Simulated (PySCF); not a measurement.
The same groups moved round the core (azulene boryl). Isolated molecules, 0 K electronic values unless said otherwise. One relaxed conformer stands for each flexible species; it need not be the lowest. Strings in code marks are SMILES.

The vertical ionisation energy (Delta-SCF) from two functionals at the same geometries (PBE0-D3(BJ)/def2-SVP), both in PySCF: PBE-D3(BJ)/def2-TZVP and PBE0-D3(BJ)/def2-TZVP. Delta-SCF ions had no search for a lower state. 

```tsv
species	PBE-D3(BJ)/def2-TZVP (eV)	PBE0-D3(BJ)/def2-TZVP (eV)
`Bc1cc2cccccc-2c1`	7.52	7.44
`Bc1ccc2cccc-2cc1`	7.54	7.46
`Bc1ccc2cccccc1-2`	7.77	7.69
`Bc1cccc2cccc-2c1`	7.68	7.59
`Bc1ccccc2cccc1-2`	7.49	7.41
```

Over these rows, drawn at random from the members with no instability flagged (it was tested for open shells, ions and some series alone), PBE minus PBE0-D3(BJ): mean +0.08 eV, from +0.08 eV to +0.09 eV.
